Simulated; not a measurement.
Reactions of CH$_{7}$BGeS, SMILES `CB[S][GeH3]`.

Computed with an electronic-structure code on PBE0-D4/def2-TZVP structures; ΔE is electronic, products minus reactants. CCSD(T)/CBS adds triple-zeta CCSD(T) − MP2 to the extrapolated MP2 energy (def2 sets, frozen cores). This one scheme is used for every species. Double bonds are as drawn, so ΔE can hold a change between cis and trans. For Br, Ge, Mg outer-core shells are correlated without core-valence functions, which leaves a few kJ/mol of doubt a bond. Scalar relativity is left out up to krypton. One conformer a species, not always the lowest. Close contacts that the SMILES don't draw, and that count in the energies: O···B 1.68 Å in `BCO`.

| reaction | CCSD/CBS(def2) (kJ/mol) | HF/CBS(def2) (kJ/mol) | CCSD(T)/CBS(def2) (kJ/mol) |
| --- | --- | --- | --- |
| `CB[S][GeH3]` + `[SiH3]N[SiH3]` → `CBN([SiH3])[SiH3]` + `[SH][GeH3]` | -23 | -22 | -22 |
| `CB[S][GeH3]` + `[CH3][Mg][NH2]` → `NB[S][GeH3]` + `[CH3][Mg][CH3]` | -36 | -35 | -37 |
| `CB[S][GeH3]` + `NB(O)F` → `NB(F)[O][GeH3]` + `CBS` | 5 | -10 | 6 |
| `CB[S][GeH3]` + NH₃ → `NB[S][GeH3]` + CH₄ | -114 | -121 | -114 |
| `CB[S][GeH3]` + `BF` → `CBBF` + `[SH][GeH3]` | 119 | 111 | 124 |
| `CB[S][GeH3]` + `NBS` → `B[S][GeH3]` + `CB(N)S` | 7 | 8 | 7 |
| `CB[S][GeH3]` + `BCO` → `B[CH](O)[GeH3]` + `CBS` | 46 | 53 | 45 |
| `CB[S][GeH3]` + `OC/C=C/Br` → `CB/C=C/Br` + `OC[S][GeH3]` | 85 | 87 | 84 |
| `CB[S][GeH3]` + `N[SiH](F)F` → `F[SiH](F)[NH][GeH3]` + `CBS` | 30 | 25 | 31 |
| `CB[S][GeH3]` + `CS[SiH2][SiH3]` → `CB[SiH2]SC` + `[SiH3][S][GeH3]` | 50 | 43 | 52 |

Largest T1 diagnostic: 0.014, for `B[S][GeH3]`.

Wall times of runs on species here (4 to 15 atoms): PBE0-D4/def2-TZVP relaxation (27 runs), 0.85 to 97 s each on 2 to 4 threads, plus one NVIDIA H100 GPU for one of the runs; PBE0-D4/def2-TZVP vibrational analysis (21 runs), 1.7 s to 4.3 min each on 2 to 4 threads, plus one NVIDIA H100 GPU for one of the runs. They ran on various AMD EPYC, Arm Neoverse and Intel Xeon processors (where recorded). Some hosts and some GPUs were shared, and the program was a development build.
